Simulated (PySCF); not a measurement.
C$_{4}$H$_{9}$O, charge -1, singlet, at a GFN2-xTB geometry (a state made from the parent by changing its charge) (in this run its highest filled SCF level lies above zero, so its values depend strongly on the basis, on diffuse functions most of all). Base run: PBE0/STO-3G (PySCF).

Here is a job for PySCF.
```python
from pyscf import gto, scf, dft

mol = gto.Mole()
mol.atom = '''
    C     2.33218817   -0.10222359    0.03000748
    C     0.87062852   -0.44032554   -0.24899476
    C    -0.05886644    0.75832966   -0.16242521
    C    -1.56358854    0.26471305   -0.20818783
    O    -1.90438471   -0.58148735    0.71162499
    H     2.70037420    0.63165098   -0.68866824
    H     2.44083799    0.31913348    1.02852469
    H     2.96216035   -0.99101934   -0.03713198
    H     0.50103109   -1.16833627    0.47697331
    H     0.78425157   -0.89041186   -1.24304644
    H     0.09895030    1.27125430    0.79092606
    H     0.13427711    1.46910309   -0.97667791
    H    -2.17394781    1.24927592   -0.21341446
    H    -1.69502733   -0.12171284   -1.29288294
'''
mol.basis = 'sto-3g'
mol.charge = -1
mol.verbose = 4
mol.build()

mf = dft.RKS(mol)
mf.xc = 'pbe0'
mf.kernel()
```

The base run was repeated with changes; each row names its change, and settings that it needs were set with it.

| change | ΔE vs base (mEh) | SCF cycles |
|---|---|---|
| base | 0.000 | 10 |
| conv_tol = 1e-6 | 0.000 | 7 |
| solver = newton; init_guess = 1e | 0.000 | - |
| init_guess = atom | 0.000 | 9 |
| init_guess = mod_huckel | 0.000 | 11 |
| conv_tol_grad = 1e-3 | 0.000 | 10 |
| diis_space = 20 | 0.000 | 10 |
| solver = newton | 0.000 | - |
| diis = off; damp = 0.3 (with mf.diis_start_cycle = 200; with mf.max_cycle = 150) | 0.000 | 29 |
| init_guess = vsap | 0.000 | 9 |
| level_shift = 1.0 (with mf.max_cycle = 100) | 0.000 | 29 |
| diis = off; damp = 0.6 (with mf.diis_start_cycle = 200; with mf.max_cycle = 150) | 0.000 | 19 |
| init_guess = huckel | 0.000 | 13 |
